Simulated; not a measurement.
All-electron atom: Sc4+ in [Ne] 3s2 3p5.

Method: non-relativistic Kohn-Sham, LDA (Slater exchange, Perdew-Wang correlation), spin-polarised, spherical densities, point nucleus; open shells are filled with parallel spins first; computed with a radial shooting solver on a logarithmic mesh with Libxc functionals.

Energy parts (eV):
total: -20525.837
kinetic: 20497.543
electron-nucleus: -47727.428
Hartree: 7666.329
exchange-correlation: -962.281

Orbitals (lengths in bohr, moments of r in powers of bohr; r(max) is where P^2 peaks):
orbital  occ.  eigenvalue (eV)      <r>      <r^4>   r(max)  <1/r>
1s up       1        -4415.994  0.07375  0.0001365  0.04846  20.49
1s down     1        -4415.592  0.07375  0.0001365  0.04846  20.49
2s up       1        -524.7338   0.3469    0.03568   0.2865  4.241
2s down     1        -524.3313   0.3467    0.03559   0.2865  4.241
2p up       3        -444.1814   0.3087    0.02859   0.2330  4.182
2p down     3        -443.6840   0.3086    0.02852   0.2331  4.182
3s up       1        -105.3861    1.038      2.378   0.9149  1.354
3s down     1        -103.9461    1.040      2.412   0.9155  1.351
3p up       3         -84.0062    1.089      3.114   0.9384  1.256
3p down     2         -82.6193    1.093      3.184   0.9396  1.251

The highest occupied level is 3p down at -82.619 eV. The spin density at the nucleus is -0.0883 e/bohr^3 (1s -0.2573, 2s -0.0211, 3s 0.1902), a Fermi contact field of -4.63 T.

Run on one thread of a shared host, so times are rough (Arm Neoverse V2): 0.08 s of CPU time, 0.08 s wall, 14 iterations on 2476 mesh points.
